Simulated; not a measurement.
Species: Si29H30(Cl)6 nanodot, groups spread as far apart as possible, charge 0, multiplicity 1, gas phase. Level: PBE-D3(BJ)/def2-SVP.  1 Ha = 27.2114 eV.

```json
[
 {"state (all at the geometry of the parent)": "parent, N electrons", "total energy (Ha)": "-11166.51353"},
 {"state (all at the geometry of the parent)": "N − 1 electrons", "total energy (Ha)": "-11166.23368"},
 {"state (all at the geometry of the parent)": "N + 1 electrons", "total energy (Ha)": "-11166.57533"}
]
```

The Kohn–Sham HOMO–LUMO gap of the parent is 3.34 eV, and the atom farthest from the centroid lies 5.8 Å from it.

Task: Work out the vertical ionisation energy, the vertical electron affinity and the fundamental gap. Read what the fundamental gap exceeds the Kohn–Sham gap by as a charging energy e²/C, and give C and the radius of a conducting sphere of that capacitance.

Result: IE = E(N − 1) − E(N) = 0.27985 Ha = 7.62 eV. EA = E(N) − E(N + 1) = 0.06180 Ha = 1.68 eV. Both are measured against an electron at rest far away. Fundamental gap IE − EA = 5.94 eV. The basis has no diffuse functions, which puts the anion too high, so the affinity is too small and the gap too large. Charging energy U = 5.94 − 3.34 = 2.60 eV. C = e²/U = 0.1602 aF·eV / 2.60 eV = 0.062 aF. A sphere has C = 4πε₀R, so R = 14.40 eV·Å / U = 5.5 Å, against 5.8 Å to the farthest nucleus. The reading is a model: it holds as far as a semilocal functional adds the electron as a classical charge, and a dielectric around the species lowers U.
